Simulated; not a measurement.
Ionisation ladder of lawrencium, from Lr XLV to Lr LXVI. Each ion is in the ground configuration listed by NIST, and IE = E(next ion) - E(this ion). Method: scalar-relativistic Kohn-Sham, exchange-only LDA, spin-polarised, spherical densities, point nucleus; open shells are filled with parallel spins first (spin-orbit coupling, left out, can overturn this in heavy ions); computed with a radial shooting solver on a logarithmic mesh with Libxc functionals.

species,configuration,E (hartree),"IE, Delta-SCF (eV)",<r> HOMO (bohr),"IE, NIST (eV)",kind,error (eV)
Lr XLV,[Kr] 4d10 4f13,-36434.0370,2254.7,0.274,2100,theory,+154.7
Lr XLVI,[Kr] 4d10 4f12,-36351.1765,2334.2,0.272,2190,theory,+144.2
Lr XLVII,[Kr] 4d10 4f11,-36265.3961,2414.6,0.270,2290,theory,+124.6
Lr XLVIII,[Kr] 4d10 4f10,-36176.6616,2495.9,0.268,2380,theory,+115.9
Lr XLIX,[Kr] 4d10 4f9,-36084.9397,2578.1,0.265,2470,theory,+108.1
Lr L,[Kr] 4d10 4f8,-35990.1979,2661.1,0.263,2570,theory,+91.1
Lr LI,[Kr] 4d10 4f7,-35892.4048,2765.5,0.261,2670,theory,+95.5
Lr LII,[Kr] 4d10 4f6,-35790.7731,2851.5,0.259,2780,theory,+71.5
Lr LIII,[Kr] 4d10 4f5,-35685.9807,2938.5,0.257,2860,theory,+78.5
Lr LIV,[Kr] 4d10 4f4,-35577.9944,3026.3,0.255,2960,theory,+66.3
Lr LV,[Kr] 4d10 4f3,-35466.7814,3114.9,0.253,3060,theory,+54.9
Lr LVI,[Kr] 4d10 4f2,-35352.3098,3204.5,0.251,3150,theory,+54.5
Lr LVII,[Kr] 4d10 4f1,-35234.5484,3294.8,0.249,3250,theory,+44.8
Lr LVIII,[Kr] 4d10,-35113.4670,3781.4,0.270,3741,theory,+40.4
Lr LIX,[Kr] 4d9,-34974.5035,3865.0,0.269,3821,theory,+44.0
Lr LX,[Kr] 4d8,-34832.4671,3949.0,0.268,3906,theory,+43.0
Lr LXI,[Kr] 4d7,-34687.3451,4033.2,0.266,3996,theory,+37.2
Lr LXII,[Kr] 4d6,-34539.1273,4117.6,0.265,4082,theory,+35.6
Lr LXIII,[Kr] 4d5,-34387.8071,4223.8,0.264,4165,theory,+58.8
Lr LXIV,[Kr] 4d4,-34232.5845,4310.7,0.262,4360,theory,-49.3
Lr LXV,[Kr] 4d3,-34074.1699,4397.9,0.261,4448,theory,-50.1
Lr LXVI,[Kr] 4d2,-33912.5505,4485.4,0.260,4540,theory,-54.6

Reference values: NIST Atomic Spectra Database (exp. = measured, semi-emp. = semi-empirical, theory = theoretical value adopted there). The ionisation energy per charge of the ion left behind rises most, in proportion, at Lr LVIII ([Kr] 4d10), from 57.803 to 65.196 eV. Open shells are spherical and high-spin; term and fine-structure splittings are not resolved. Spin-orbit splitting is averaged out at the scalar-relativistic level.

Cost: 23 timed runs behind this needed 0.21 to 0.25 s of wall time each (median 0.24 s), on one thread (processor not recorded).
